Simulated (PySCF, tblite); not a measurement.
C4H12NPSi2.
Geometry (GFN2-xTB, Å), atoms numbered from 1 in this order:
```xyz
20
C4H12NPSi2 angstrom
C     -4.2184    1.4466    0.6835
Si    -3.2468   -0.0378    0.0101
P     -1.0997    0.2430    0.5642
Si    -0.1206   -1.3549   -0.6644
C      1.6917   -1.0227   -0.5795
C      2.8710   -0.7707   -0.5273
C      4.2646   -0.3843   -0.3481
N      4.4800    0.5155    0.7783
H     -5.2848    1.3143    0.5302
H     -4.0447    1.5723    1.7486
H     -3.9231    2.3699    0.1925
H     -3.4616   -0.1541   -1.4404
H     -3.6819   -1.2868    0.6447
H     -0.8610    1.2655   -0.3320
H     -0.4392   -2.6416   -0.0390
H     -0.5301   -1.3396   -2.0750
H      4.6203    0.1155   -1.2561
H      4.8736   -1.2813   -0.1897
H      3.9370    1.3646    0.6568
H      4.1685    0.0775    1.6395
```

Method used: PBE0/pcSseg-1 in PySCF (dipole) on a GFN2-xTB geometry, gas phase.

Masses are those of the commonest isotopes; rigid-rotor values at the optimised geometry. The values belong to one conformer with, in the numbering `[CH3:1][SiH2:2][PH:3][SiH2:4][C:5]#[C:6][CH2:7][NH2:8]`, C1–Si2–P3–Si4 -169°, Si2–P3–Si4–C5 169°, C6–C7–N8–H -59° and 59°.

**Question.** What are A, B and C (GHz)?

**Answer.** Ia = 166.96, Ib = 1376.05, Ic = 1509.69 u·Å²; 505379 MHz·u·Å²/I gives 3027, 367.3 and 334.8 MHz, that is A = 3.0270, B = 0.3673, C = 0.3348 GHz.

**Question.** Classify the top.

**Answer.** A near-prolate asymmetric top: κ = (2 × 367.3 − 3027 − 334.8)/(3027 − 334.8) = -0.98.

**Question.** What does the inertial defect say?

**Answer.** Not planar: Δ = Ic − Ia − Ib = -33.31 u·Å². For a rigid frame Δ = −2 Σ m c², so Σ m c² = 16.66 u·Å² lies off the ab plane: 12.08 from hydrogen and 4.58 from heavier atoms. The atom farthest from that plane is 1.32 Å away.

**Question.** Give the other two planar moments, Paa and Pbb, and the rms extents of the mass along the axes.

**Answer.** Paa = Σ m a² = (Ib + Ic − Ia)/2 = 1359.39 and Pbb = Σ m b² = (Ia + Ic − Ib)/2 = 150.30 u·Å². With the mass M = 161.02 u, the rms extents √(P/M) along a, b and c are 2.91, 0.97, 0.32 Å.

**Question.** Which types of transition are allowed, and where do some lines up to J = 2 fall?

**Answer.** The dipole components are |μa| = 0.99 D, |μb| = 0.12 D, |μc| = 0.68 D. The squared components, which scale the intensities, stand as 1.00 : 0.01 : 0.47 (a : b : c). Some lines, for components of 0.1 D or more:

```
type  branch         J(Ka,Kc)   MHz  lower level (cm⁻¹)
   a       R  1(0,1) ← 0(0,0)   702               0.000
   a       R  2(1,2) ← 1(1,1)  1372               0.112
   a       R  2(1,1) ← 1(1,0)  1437               0.113
   c       Q  2(1,2) ← 2(0,2)  2628               0.070
   c       Q  1(1,1) ← 1(0,1)  2660               0.023
   b       Q  1(1,0) ← 1(0,1)  2692               0.023
   b       Q  2(1,1) ← 2(0,2)  2725               0.070
   b       R  1(1,1) ← 0(0,0)  3362               0.000
   c       R  1(1,0) ← 0(0,0)  3394               0.000
   b       R  2(1,2) ← 1(0,1)  4031               0.023
   c       R  2(1,1) ← 1(0,1)  4129               0.023
   c       Q  2(2,1) ← 2(1,1)  7979               0.161
   b       Q  2(2,0) ← 2(1,1)  7980               0.161
   b       Q  2(2,1) ← 2(1,2)  8077               0.158
   b       R  2(2,1) ← 1(1,0)  9416               0.113
   c       R  2(2,0) ← 1(1,0)  9416               0.113
   c       R  2(2,1) ← 1(1,1)  9448               0.112
   b       R  2(2,0) ← 1(1,1)  9449               0.112
```

**Question.** Estimate the classical rotational partition function at 50 K, 100 K and 298.15 K.

**Answer.** Point group C1, symmetry number σ = 1; q = (√π/σ)·√((kT/h)³/(ABC)), k/h = 20836.6 MHz/K: 97700 at 50 K, 276000 at 100 K, 1420000 at 298.15 K.

Its lowest GFN2-xTB frequency is 12 cm⁻¹, too small to tell a flat minimum from a shallow saddle. Zero-point vibration and centrifugal distortion are left out. A rigid rotor knows nothing of inversion at nitrogen or internal rotation, which can split or shift real lines. Quadrupole hyperfine structure (14N) is left out.

Wall time with 20 atoms in the input: PBE0/pcSseg-1 NMR shielding in PySCF, 1.7 min, on one thread of Arm Neoverse N1. Time covers all that its run computed. The hosts were shared with other jobs.
